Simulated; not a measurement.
A geometry optimisation was started from the structure below. [GeO2Cl]−, start shape: pyramidal, angles summing to 284°.

```xyz
4

Ge     0.0563     0.0976     0.7180
O      1.4382     0.0976    -0.1455
O     -0.6346     1.2943    -0.1455
Cl    -0.8599    -1.4895    -0.4271
```
Charge -1, spin multiplicity 1.

Problem. Does this structure survive relaxation with PBE/def2-TZVPD, restricted, and what comes out?

Solution. After 7 energy evaluations the energy has fallen by 350.5 kJ/mol and the intended bonds are there, in a shape that is planar with angles of 110°, 110° and 140°. The end point (C2v): minimum.

Final distances Ge1–O2 1.678 Å, Ge1–O3 1.678 Å, Ge1–Cl4 2.289 Å; angles at Ge1 110, 110, 140°.

Bonds are judged by distance (1.2 times the sum of covalent radii, 1.32 for bridging hydrogen, 1.5 where pieces are held stiffly; atoms across a flat four-ring of two O, N, S or halogen bridges, and doubly bridged s-block atoms, are not joined).
